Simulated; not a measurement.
The neptunium ion Np45+, 48 electrons, occupied as [Kr] 4d10 4f2.

Calculated with a radial shooting solver on a logarithmic mesh with Libxc functionals: scalar-relativistic Kohn-Sham, LDA (Slater exchange, VWN5 correlation), spin-polarised, spherical densities, finite nucleus; open shells are filled with parallel spins first (spin-orbit coupling, left out, can overturn this in heavy ions); Fermi nuclear charge, rms radius 5.7436 fm.

Energy parts (hartree):
| part | energy |
|---|---|
| total | -27448.0190 |
| kinetic | 32592.0628 |
| electron-nucleus | -65976.8447 |
| Hartree | 6320.1771 |
| exchange-correlation | -383.4142 |

Orbitals (lengths in bohr, moments of r in powers of bohr; <r^-3> diverges for s and p1/2; r(max) is where P^2 peaks):
| orbital | occ. | eigenvalue (hartree) | r(max) | <r> | <r^-3> | <1/r> |
|---|---|---|---|---|---|---|
| 1s down | 1 | -4444.500 | 0.007980 | 0.01345 | - | 124.9 |
| 1s up | 1 | -4444.500 | 0.007980 | 0.01345 | - | 124.9 |
| 2s up | 1 | -894.4137 | 0.04755 | 0.05643 | - | 29.45 |
| 2s down | 1 | -894.4054 | 0.04755 | 0.05643 | - | 29.45 |
| 2p up | 3 | -753.7657 | 0.04072 | 0.05270 | 49690 | 24.48 |
| 2p down | 3 | -753.7583 | 0.04072 | 0.05270 | 49700 | 24.48 |
| 3s up | 1 | -280.7572 | 0.1344 | 0.1449 | - | 10.91 |
| 3s down | 1 | -280.6219 | 0.1344 | 0.1449 | - | 10.92 |
| 3p up | 3 | -241.6460 | 0.1372 | 0.1489 | 12280 | 9.522 |
| 3p down | 3 | -241.5041 | 0.1372 | 0.1489 | 12290 | 9.526 |
| 3d up | 5 | -208.5064 | 0.1121 | 0.1353 | 1351 | 8.819 |
| 3d down | 5 | -208.3941 | 0.1121 | 0.1353 | 1353 | 8.822 |
| 4s up | 1 | -119.4183 | 0.2908 | 0.2988 | - | 5.065 |
| 4s down | 1 | -119.2393 | 0.2908 | 0.2990 | - | 5.061 |
| 4p up | 3 | -105.6289 | 0.3076 | 0.3161 | 3822 | 4.524 |
| 4p down | 3 | -105.4632 | 0.3077 | 0.3162 | 3814 | 4.520 |
| 4d up | 5 | -92.64627 | 0.3045 | 0.3173 | 407.9 | 4.182 |
| 4d down | 5 | -92.48112 | 0.3046 | 0.3176 | 406.9 | 4.178 |
| 4f up | 2 | -80.38920 | 0.2523 | 0.2943 | 100.3 | 3.917 |
| 4f down | 0 | -80.19200 | 0.2524 | 0.2946 | 100.2 | 3.915 |

The highest occupied level is 4f up at -2187.5 eV. The density falls to 0.001 e/bohr^3 at r = 0.92 bohr. The spin density at the nucleus is -45.42 e/bohr^3 (1s -0.01, 2s -14.34, 3s -88.80, 4s 57.73). The electron density at the nucleus is 7.425e+06 e/bohr^3 (large components only). For comparison, the ionisation energy in NIST's Atomic Spectra Database is 2230 eV (theoretical). In exact Kohn-Sham theory the highest level is minus the ionisation energy; the functional's error, spin-orbit coupling or QED terms that a run lacks, the filling of open shells and the uncertainty of a tabulated value can all part the two.

Run time: the calculation behind this took 0.21 s of wall time on one thread (processor not recorded).
